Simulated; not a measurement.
Species: Hs II. Configuration: [Rn] 5f14 6d5 7s2 (the NIST ground configuration).

All-electron calculation, scalar-relativistic Kohn-Sham, PBE, spin-polarised, spherical densities, finite nucleus; open shells are filled with parallel spins first (spin-orbit coupling, left out, can overturn this in heavy ions); Fermi nuclear charge, rms radius 5.97 fm (estimated from 0.836 A^(1/3) + 0.57 fm). Program: a radial shooting solver on a logarithmic mesh with Libxc functionals.

Energy parts (eV):
total: -1157162.34
kinetic: 1486151.74
electron-nucleus: -3042293.92
Hartree: 416291.02
exchange-correlation: -17311.18

Orbitals (lengths in bohr, moments of r in powers of bohr; r(max) is where P^2 peaks):
orbital  occ.  eigenvalue (eV)    r(max)
1s up       1        -174134.5  0.005804
1s down     1        -174134.5  0.005804
2s up       1        -34826.70   0.03683
2s down     1        -34826.57   0.03683
2p up       3        -26837.78   0.03347
2p down     3        -26837.65   0.03347
3s up       1        -9239.460    0.1060
3s down     1        -9239.414    0.1060
3p up       3        -7095.356    0.1133
3p down     3        -7095.309    0.1133
3d up       5        -5688.852   0.09360
3d down     5        -5688.760   0.09360
4s up       1        -2585.112    0.2348
4s down     1        -2585.003    0.2348
4p up       3        -1890.090    0.2598
4p down     3        -1889.994    0.2598
4d up       5        -1354.280    0.2623
4d down     5        -1354.164    0.2623
4f up       7        -841.5508    0.2220
4f down     7        -841.4400    0.2220
5s up       1        -647.7040    0.4707
5s down     1        -647.4349    0.4707
5p up       3        -419.2665    0.5347
5p down     3        -419.0370    0.5347
5d up       5        -228.0689    0.5903
5d down     5        -227.8471    0.5904
5f up       7         -52.9189    0.6697
5f down     7         -52.3604    0.6692
6s up       1        -114.8640    0.9540
6s down     1        -113.6703    0.9511
6p up       3         -57.7693     1.163
6p down     3         -55.4600     1.154
6d up       5         -15.2346     1.576
6d down     0         -12.2668     1.565
7s up       1         -16.5518     2.260
7s down     1         -14.1760     2.310

The highest occupied level is 7s down at -14.176 eV. Summed over all electrons, <r^2> = 71.42 bohr^2, which gives a Langevin (diamagnetic) susceptibility term of -56.6 x 10^-6 cm^3/mol. For comparison, the ionisation energy in NIST's Atomic Spectra Database is 18.2 eV (semi-empirical). In exact Kohn-Sham theory the highest level is minus the ionisation energy, but local and semilocal functionals leave it too shallow, through self-interaction and a potential that decays too fast; potentials with the right tail come closer.

Run time: the run behind this took 0.38 s of wall time on one thread (processor not recorded).
